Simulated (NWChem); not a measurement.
System: AlH2OF3; SMILES of its parts O.[F][Al]([F])[F]

Input file for NWChem:

```
start job
memory heap 200 mb stack 900 mb global 1100 mb
geometry units angstroms noautoz
  Al     0.175010    -0.055908    -0.183671
  F      1.790553    -0.423295    -0.156243
  F     -0.899134    -1.306175    -0.436704
  F     -0.266100     1.462765    -0.712410
  O     -0.367221     0.251234     1.662677
  H     -0.721550     1.148009     1.759550
  H     -1.068128    -0.370644     1.910050
end
basis spherical
  Al library def2-svp
  F library def2-svp
  O library def2-svp
  H library def2-svp
end
dft
  xc xcamb88 1.00 lyp 0.81 vwn_5 0.19 hfexch 1.00
  cam 0.33 cam_alpha 0.19 cam_beta 0.46
  iterations 150
  mulliken
end
task dft energy
```

Parts of the log:

```
             Northwest Computational Chemistry Package (NWChem) 7.3.0
             --------------------------------------------------------

 C1  symmetry detected

                             Geometry "geometry" -> ""
                             -------------------------

 Output coordinates in angstroms (scale by  1.889725989 to convert to a.u.)

  No.       Tag          Charge          X              Y              Z
 ---- ---------------- ---------- -------------- -------------- --------------
    1 Al                  13.0000     0.00079212    -0.20285923    -0.17739861
    2 F                    9.0000     0.00115425    -1.72331298     0.48133120
    3 F                    9.0000    -1.42603485     0.35529886    -0.83588393
    4 F                    9.0000     1.42769042     0.35896128    -0.83224943
    5 O                    8.0000    -0.00336384     1.05792765     1.30845158
    6 H                    1.0000     0.77813602     1.62902699     1.26109824
    7 H                    1.0000    -0.78681117     1.62619729     1.25869044

 Effective nuclear repulsion energy (a.u.)     250.7357329021

                                 NWChem DFT Module
                                 -----------------

 Summary of "ao basis" -> "ao basis" (spherical)
 ------------------------------------------------------------------------------
       Tag                 Description            Shells   Functions and Types
 ---------------- ------------------------------  ------  ---------------------
 Al                         def2-svp                 8       18   4s3p1d
 F                          def2-svp                 6       14   3s2p1d
 O                          def2-svp                 6       14   3s2p1d
 H                          def2-svp                 3        5   2s1p

            General Information
            -------------------
          SCF calculation type: DFT
          Wavefunction type:  closed shell.
          No. of atoms     :     7
          No. of electrons :    50
           Alpha electrons :    25
            Beta electrons :    25
          Charge           :     0
          Spin multiplicity:     1
          Use of symmetry is: off; symmetry adaption is: off
          Maximum number of iterations: 150
          AO basis - number of functions:    84
                     number of shells:    38
          Convergence on energy requested:  1.00D-06
          Convergence on density requested:  1.00D-05
          Convergence on gradient requested:  5.00D-04

              XC Information
              --------------
                     Hartree-Fock (Exact) Exchange  1.000
                   CAM-Becke88 Exchange Functional  1.000
                      VWN V Correlation Functional  0.190 local
              Lee-Yang-Parr Correlation Functional  0.810

           Range-Separation Parameters
           ---------------------------
           Alpha           :  0.19
           Beta            :  0.46
           Gamma           :  0.33
           Short-Range HF  :     F

             Grid Information
             ----------------
          Grid used for XC integration:  medium
          Radial quadrature: Mura-Knowles
          Angular quadrature: Lebedev.
          Tag              B.-S. Rad. Rad. Pts. Rad. Cut. Ang. Pts.
          ---              ---------- --------- --------- ---------
          Al                  1.25       88           8.0       590
          F                   0.50       49          10.0       434
          O                   0.60       49           7.0       434
          H                   0.35       45          10.0       434
          Grid pruning is: on
          Number of quadrature shells:   374
          Spatial weights used:  Erf1

      Superposition of Atomic Density Guess
      -------------------------------------

 Sum of atomic energies:        -615.35866320

      Non-variational initial energy
      ------------------------------

 Total energy =    -615.922600
 1-e energy   =   -1356.558179
 2-e energy   =     489.899847
 HOMO         =      -0.532415
 LUMO         =      -0.025592

     ---------------------------------------------
      Total Density - Mulliken Population Analysis
     ---------------------------------------------

    Atom       Charge   Shell Charges
 -----------   ------   -------------------------------------------------------
    1 Al  13    11.25   2.00  1.99  0.43  0.01  5.93  0.45  0.16  0.27
    2 F    9     9.67   1.99  1.15  0.79  3.56  2.18  0.00
    3 F    9     9.67   1.99  1.15  0.79  3.56  2.18  0.00
    4 F    9     9.67   1.99  1.15  0.79  3.56  2.18  0.00
    5 O    8     8.46   1.99  1.07  0.58  2.98  1.84  0.00
    6 H    1     0.64   0.51  0.07  0.06
    7 H    1     0.64   0.51  0.07  0.06

   convergence    iter        energy       DeltaE   RMS-Dens  Diis-err
 ---------------- ----- ----------------- --------- --------- ---------
 d= 0,ls=0.0,diis     1   -618.0596811046 -8.69D+02  1.58D-02  1.28D+00
 d= 0,ls=0.0,diis     2   -618.0624853786 -2.80D-03  6.87D-03  1.71D+00
 d= 0,ls=0.0,diis     3   -618.1916610459 -1.29D-01  5.87D-04  6.83D-03
 d= 0,ls=0.0,diis     4   -618.1922079212 -5.47D-04  2.28D-04  1.11D-03
 d= 0,ls=0.0,diis     5   -618.1922897407 -8.18D-05  7.23D-05  2.27D-04
  Resetting Diis
 d= 0,ls=0.0,diis     6   -618.1923094493 -1.97D-05  1.54D-05  9.33D-07
 d= 0,ls=0.0,diis     7   -618.1923096596 -2.10D-07  2.86D-06  5.76D-08

         Total DFT energy =     -618.192309659618
      One electron energy =    -1361.140751093322
           Coulomb energy =      551.748533826316
    Exchange-Corr. energy =      -59.535825294695
 Nuclear repulsion energy =      250.735732902084

 Numeric. integr. density =       49.999993541031

                       DFT Final Molecular Orbital Analysis
                       ------------------------------------

 Vector   23  Occ=2.000000D+00  E=-4.509528D-01
              MO Center= -3.9D-04,  2.3D-01, -7.1D-01, r^2= 2.7D+00
   Bfn.  Coefficient  Atom+Function         Bfn.  Coefficient  Atom+Function
  ----- ------------  ---------------      ----- ------------  ---------------
    38      0.357826  3 F  pz                52     -0.357407  4 F  pz
    41     -0.260660  3 F  pz                55      0.260424  4 F  pz
    51     -0.202386  4 F  py                37      0.201058  3 F  py
    36     -0.177245  3 F  px                50     -0.175749  4 F  px
    22     -0.159579  2 F  px                54      0.142584  4 F  py

 Vector   24  Occ=2.000000D+00  E=-4.438459D-01
              MO Center= -4.0D-03, -8.3D-01,  5.2D-02, r^2= 2.8D+00
   Bfn.  Coefficient  Atom+Function         Bfn.  Coefficient  Atom+Function
  ----- ------------  ---------------      ----- ------------  ---------------
    24      0.485156  2 F  pz                27     -0.340723  2 F  pz
    37     -0.227615  3 F  py                51     -0.226280  4 F  py
    38     -0.165986  3 F  pz                52     -0.163166  4 F  pz
    40      0.162221  3 F  py                54      0.161277  4 F  py
    23      0.145935  2 F  py                66      0.138316  5 O  pz

 Vector   25  Occ=2.000000D+00  E=-4.322583D-01
              MO Center= -1.7D-03, -5.3D-01, -2.7D-01, r^2= 3.1D+00
   Bfn.  Coefficient  Atom+Function         Bfn.  Coefficient  Atom+Function
  ----- ------------  ---------------      ----- ------------  ---------------
    22      0.437163  2 F  px                25     -0.315449  2 F  px
    37     -0.269429  3 F  py                51      0.267857  4 F  py
    40      0.197446  3 F  py                54     -0.196353  4 F  py
    36     -0.167949  3 F  px                38      0.167925  3 F  pz
    50     -0.167892  4 F  px                52     -0.167946  4 F  pz

 Vector   26  Occ=0.000000D+00  E= 1.413014D-02
              MO Center= -2.5D-03,  1.3D+00,  8.8D-01, r^2= 4.6D+00
   Bfn.  Coefficient  Atom+Function         Bfn.  Coefficient  Atom+Function
  ----- ------------  ---------------      ----- ------------  ---------------
    63      0.843392  5 O  s                  4     -0.645752  1 Al s
    76     -0.611219  6 H  s                 81     -0.610752  7 H  s
    68      0.214301  5 O  py                62      0.211998  5 O  s
    65      0.154302  5 O  py                35      0.143772  3 F  s
    49      0.143837  4 F  s                 75     -0.130604  6 H  s

 Vector   27  Occ=0.000000D+00  E= 8.124129D-02
              MO Center=  2.4D-03, -3.3D-01, -6.3D-01, r^2= 5.6D+00
   Bfn.  Coefficient  Atom+Function         Bfn.  Coefficient  Atom+Function
  ----- ------------  ---------------      ----- ------------  ---------------
     4      1.165012  1 Al s                 76     -0.446062  6 H  s
    81     -0.444995  7 H  s                 63      0.433748  5 O  s
    13     -0.337117  1 Al pz                21     -0.249617  2 F  s
    35     -0.226348  3 F  s                 49     -0.226723  4 F  s
    12     -0.218099  1 Al py                68      0.192651  5 O  py

 Vector   28  Occ=0.000000D+00  E= 1.033816D-01
              MO Center= -5.1D-03,  1.7D+00,  1.2D+00, r^2= 3.3D+00
   Bfn.  Coefficient  Atom+Function         Bfn.  Coefficient  Atom+Function
  ----- ------------  ---------------      ----- ------------  ---------------
    76      1.202025  6 H  s                 81     -1.202833  7 H  s
    67     -0.594001  5 O  px                64     -0.364026  5 O  px
    75      0.154761  6 H  s                 80     -0.154917  7 H  s
    11      0.132151  1 Al px                35      0.083561  3 F  s
    49     -0.083563  4 F  s                 41      0.042177  3 F  pz

     ---------------------------------------------
      Total Density - Mulliken Population Analysis
     ---------------------------------------------

[...]
```

Level: CAM-B3LYP/def2-SVP. Structure relaxed at the PBE0/def2-SVP level.
